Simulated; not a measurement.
CH$_{6}$FNSi, SMILES `N[SiH2]CF`. Total charge 0; spin multiplicity 1.

```xyz
10

N    -0.916    1.190    0.598
Si    0.517    0.256    0.447
C     0.134   -1.194   -0.702
F    -0.286   -0.697   -1.940
H    -0.997    1.874    1.332
H    -1.375    1.510   -0.241
H     1.702    0.970   -0.115
H     0.884   -0.259    1.794
H     1.009   -1.830   -0.871
H    -0.671   -1.820   -0.303
```

Problem. What are the harmonic wavenumbers in cm⁻¹ at PBE0-D4/def2-TZVP (finite differences of forces, unscaled)? (Best estimate.)

Solution. Computed: 70, 146, 201, 299, 417, 547, 644, 707, 773, 848, 882, 939, 969, 1048, 1245, 1316, 1459, 1581, 2182, 2218, 3044, 3100, 3599, 3692.

Problem. Is this a minimum?

Solution. Yes, all 24 modes are real.

Problem. Give the ideal-gas thermochemistry at 298.15 K and 1 bar (rigid rotor, harmonic oscillator; point group C1, symmetry number 1).

Solution. Zero-point energy 190.9 kJ/mol; H(298) − E = 210.1 kJ/mol; entropy 326.5 J/(mol·K), of which translation 163.4, rotation 106.6, vibration 56.5; G(298) − E = 112.8 kJ/mol. Modes under 100 cm⁻¹ are hindered rotations or soft bends, so the harmonic entropy is rough.

Problem. And at 400, 500, 600, 800 and 1000 K?

Solution. 
| T (K) | H − E (kJ/mol) | S (J/mol/K) | G − E (kJ/mol) |
| --- | --- | --- | --- |
| 400 | 221.0 | 357.8 | 77.9 |
| 500 | 233.5 | 385.6 | 40.7 |
| 600 | 247.4 | 411.0 | 0.9 |
| 800 | 278.6 | 455.6 | -85.9 |
| 1000 | 313.1 | 494.0 | -181.0 |

Wall times of runs on this molecule (10 atoms): PBE0-D4/def2-TZVP relaxation, 37 s; PBE0-D4/def2-TZVP vibrational analysis, 2.2 min. They ran on 2 threads of Arm Neoverse V2. The hosts were shared with other jobs. The program was a development build.
